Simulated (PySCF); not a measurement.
The vertical singlet excitations below were computed for one of the candidates. The calculation used TDDFT PBE0/def2-SVPD, vertical, gas phase, core orbitals frozen in the response in PySCF. Geometries: GFN2-xTB, one conformer each.

```json
{"state": "S1", "E (eV)": "7.12", "f": "0.131", "main configurations (H = HOMO, L = LUMO)": "H→L (91%)"}
{"state": "S2", "E (eV)": "7.27", "f": "0.0063", "main configurations (H = HOMO, L = LUMO)": "H-1→L (96%)"}
{"state": "S3", "E (eV)": "7.39", "f": "0.0006", "main configurations (H = HOMO, L = LUMO)": "H-4→L (44%), H→L+2 (18%), H→L+1 (16%)"}
{"state": "S4", "E (eV)": "7.61", "f": "0.0033", "main configurations (H = HOMO, L = LUMO)": "H→L+1 (34%), H-4→L (27%), H→L+2 (22%)"}
{"state": "S5", "E (eV)": "7.89", "f": "0.031", "main configurations (H = HOMO, L = LUMO)": "H→L+1 (43%), H→L+2 (39%), H-2→L (9%)"}
{"state": "S6", "E (eV)": "7.94", "f": "0.0055", "main configurations (H = HOMO, L = LUMO)": "H-2→L (67%), H-4→L (13%)"}
```

Triplets computed (Tamm–Dancoff): 5.92, 6.70 eV.

Orbital energies (eV): HOMO-3 -10.19, HOMO-2 -9.97, HOMO-1 -9.38, HOMO -9.02, LUMO -0.75, LUMO+1 -0.08, LUMO+2 0.11.

Question: Which structure fits?
A. `C=CCC(=O)OC=C`
B. `CS(=O)(=O)CC#N`
C. `C=NC[SiH2][SiH2]O`

Answer: B. Its S1, at 7.12 eV, is the highest among the candidates; the nearest of the others has S1 at 5.78 eV. S1 is HOMO→LUMO (91%). Löwdin shares by element: HOMO oxygen 46%, carbon 12% or more, sulfur 11% (atoms not listed hold the other 30%); LUMO carbon 38% or more, nitrogen 26%, sulfur 15% (atoms not listed hold the other 20%). At the same level the other candidates give, for their lowest levels:
- `C=CCC(=O)OC=C`: 5.78 eV (f 0.001); 6.23 eV (f 0.269); 6.41 eV (f 0.111); 6.95 eV (f 0.012); 7.17 eV (f 0.029); T1 4.23 eV; HOMO -7.52, LUMO -0.55 eV
- `C=NC[SiH2][SiH2]O`: 5.03 eV (f 0.004); 6.02 eV (f 0.036); 6.12 eV (f 0.005); 6.33 eV (f 0.002); 6.45 eV (f 0.001); T1 4.25 eV; HOMO -7.65, LUMO -0.95 eV

The values belong to the conformer `[CH3:1][S:2](=[O:3])(=[O:4])[CH2:5][C:6]#[N:7]`: C1–S2–C5–C6 -49°.

Time and hardware: 3 timed runs behind this (TDDFT PBE0/def2-SVPD; inputs of 12 to 16 atoms) needed 25 to 49 s of wall time each, on one thread of Arm Neoverse V1 or Arm Neoverse V2. The hosts were shared with other jobs, which can slow a run.
